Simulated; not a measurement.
Computed order of ionisation of uranium. At each step one electron was removed from each of the four highest sub-shells of the ion before, moves of one valence electron (up to charge 6) and mostly the configuration listed by NIST too were tried, and the lowest configuration was kept. Method: Dirac Kohn-Sham, PBE, spin-unpolarised, spherical densities, finite nucleus; Fermi nuclear charge, rms radius of each element as measured or else 0.836 A^(1/3) + 0.57 fm; computed with a radial shooting solver on a logarithmic mesh with Libxc functionals. Sub-shells are occupied by j as written (lower j first in brackets).

| species | lowest configuration found | NIST configuration | margin to the next tried (eV) | IE (eV) | NIST IE (eV) | kind |
|---|---|---|---|---|---|---|
| U | [Rn] 5f(5/2: 3, 7/2: 0) 6d(3/2: 1, 5/2: 0) 7s2 | same | 0.072 | 5.667 | 6.194 | exp. |
| U+ | [Rn] 5f(5/2: 3, 7/2: 0) 7s2 | same | 0.582 | 11.921 | 11.6 | exp. |
| U2+ | [Rn] 5f(5/2: 4, 7/2: 0) | same | 0.798 | 19.476 | 19.8 | exp. |
| U3+ | [Rn] 5f(5/2: 3, 7/2: 0) | same | 4.218 | 32.784 | 37 | exp. |
| U4+ | [Rn] 5f(5/2: 2, 7/2: 0) | same | 7.906 | 47.601 | 46 | theory |
| U5+ | [Rn] 5f(5/2: 1, 7/2: 0) | same | 11.944 | 63.650 | 62 | semi-emp. |
| U6+ | [Rn] | same | 11.488 | 89.498 | 89 | theory |
| U7+ | [Hg] 6p(1/2: 2, 3/2: 3) | same | 12.129 | 102.86 | 101 | theory |
| U8+ | [Hg] 6p(1/2: 2, 3/2: 2) | same | 12.717 | 116.53 | 116 | theory |
| U9+ | [Hg] 6p(1/2: 2, 3/2: 1) | same | 13.322 | 130.49 | 129 | theory |
| U10+ | [Hg] 6p(1/2: 2, 3/2: 0) | same | 13.942 | 159.29 | 158 | theory |
| U11+ | [Hg] 6p(1/2: 1, 3/2: 0) | same | 21.772 | 175.11 | 173 | theory |
| U12+ | [Hg] | same | 22.252 | 213.95 | 210 | theory |
| U13+ | [Xe] 4f14 5d10 6s1 | same | 69.129 | 231.32 | 227 | theory |

Reference values: NIST Atomic Spectra Database (exp. = measured, semi-emp. = semi-empirical, theory = theoretical value adopted there). Spin polarisation and multiplet splitting are left out, so open shells lie too high by an amount that depends on their filling.

Beside tabulated values, note that spin-unpolarised runs miss the spin-polarisation part of the exchange energy of open shells.

Time and hardware: 15 timed runs behind this took 0.17 to 3.7 s of wall time each (median 0.18 s), on one thread (processor not recorded).
